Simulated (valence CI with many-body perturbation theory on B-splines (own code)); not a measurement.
# Which ion has this spectrum?

A relativistic CI+MBPT calculation for an atom or ion with 50 electrons gives these levels (cm⁻¹):

| J | Parity | E | g |
| --- | --- | --- | --- |
| 4 | even | 0.0 | 0.75 |
| 2 | even | 47310 | 0.86 |
| 5 | even | 108678 | 0.94 |
| 4 | even | 137947 | 0.96 |
| 0 | even | 143657 |  |
| 1 | even | 147065 | 0.24 |
| 6 | even | 147776 | 0.97 |
| 7 | even | 157580 | 0.99 |
| 3 | even | 160110 | 0.97 |
| 2 | even | 163226 | 0.76 |
| 8 | even | 163847 | 1.00 |
| 3 | even | 168877 | 1.05 |
| 2 | even | 177950 | 1.34 |
| 5 | even | 196061 | 1.06 |

The energies are calculated, and their last digits are not significant.

Problem. Which is it?
A. Pu44+
B. Cm46+
C. Bk47+
D. Am45+

Solution. D. Am45+, ground level (4f5/2^4) J=4.

The calculation behind this took 3.6 min of wall time on one thread of Intel Xeon at 2.3 GHz. The host was shared, so the time is rough.
